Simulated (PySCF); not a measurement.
C2H6FGaO. Atoms are numbered in the order given.

```xyz
11

Ga     0.0269    -0.3873     0.0000
F      1.0401    -1.8184     0.0000
C      0.8268     1.3976     0.0000
C     -0.1667     2.5540     0.0000
H      1.4933     1.4384    -0.8777
H      1.4933     1.4384     0.8777
H     -0.8202     2.5373     0.8864
H     -0.8202     2.5373    -0.8864
H      0.3491     3.5277     0.0000
O     -1.6933    -0.8401     0.0000
H     -2.3030    -0.0957     0.0000
```
Charge 0, spin multiplicity 1.

Geometry: PBE0-D3(BJ)/def2-SVP. The structure was generated by enumeration; whether it is a known compound was not checked. One conformer was computed; it need not be the lowest.

All values below come from M06-2X/def2-TZVP in PySCF.

ESP charges are fitted to the potential on shells at 1.4 to 2.0 van der Waals radii. Atomic charges (e):

| atom | ESP fit | Mulliken | meta-Löwdin | Löwdin | IAO |
|---|---|---|---|---|---|
| Ga1 | 1.04 | 0.90 | 1.10 | 0.28 | 1.24 |
| F2 | -0.47 | -0.43 | -0.53 | -0.14 | -0.56 |
| C3 | -0.45 | -0.54 | -0.44 | -0.44 | -0.59 |
| C4 | -0.05 | -0.43 | -0.31 | -0.34 | -0.40 |
| H5 | 0.11 | 0.17 | 0.13 | 0.15 | 0.16 |
| H6 | 0.11 | 0.17 | 0.13 | 0.15 | 0.16 |
| H7 | 0.02 | 0.15 | 0.11 | 0.12 | 0.13 |
| H8 | 0.02 | 0.15 | 0.11 | 0.12 | 0.13 |
| H9 | 0.06 | 0.15 | 0.12 | 0.12 | 0.15 |
| O10 | -0.74 | -0.60 | -0.73 | -0.21 | -0.78 |
| H11 | 0.36 | 0.32 | 0.34 | 0.17 | 0.36 |
